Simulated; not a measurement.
Reactions of `BCC[SiH3]`.

Isolated molecules relaxed with PBE0-D4/def2-TZVP; ΔE leaves out vibrations. CCSD(T)/CBS adds triple-zeta CCSD(T) − MP2 to the extrapolated MP2 energy (def2 sets, frozen cores). This one scheme is used for every species. Triplets are unrestricted, without spin–orbit coupling. For Ge outer-core shells are correlated without core-valence functions, which leaves a few kJ/mol of doubt a bond. Scalar relativity is left out up to krypton. One conformer a species, not always the lowest.

(1) Order these by ΔE at CCSD(T)/CBS, lowest first. (Best estimate.)
A. `BCC[SiH3]` + H–F → `FCC[SiH3]` + BH₃
B. `BCC[SiH3]` + `[ZnH2]` → `BC[CH2][ZnH]` + SiH₄
C. `BCC[SiH3]` + `S[CH2][GeH3]` → `BS[CH2][GeH3]` + `CC[SiH3]`
D. `BCC[SiH3]` → `CB(C)[SiH3]`
E. `BCC[SiH3]` + `NC(F)S` → `BNC(F)S` + `CC[SiH3]`
F. `BCC[SiH3]` + NH₃ → `BCCN` + SiH₄
G. `BCC[SiH3]` → `BC[SiH3]` + `[CH2]` (triplet)

Largest T1 diagnostic: 0.016, for `[ZnH2]`.

Results:

(1) E (-33.5 kcal/mol), C (-26.3 kcal/mol), D (-12.0 kcal/mol), B (+3.6 kcal/mol), F (+15.8 kcal/mol), A (+20.8 kcal/mol), G (+96.5 kcal/mol).

Wall-clock times of runs on species here (2 to 13 atoms): PBE0-D4/def2-TZVP relaxation (17 runs), 0.76 to 57 s each; PBE0-D4/def2-TZVP vibrational analysis (13 runs), 1.2 s to 3.3 min each. They ran on 2 to 4 threads of various AMD EPYC and Arm Neoverse processors (where recorded). Some hosts were shared, so the times are rough. The program was a development build.
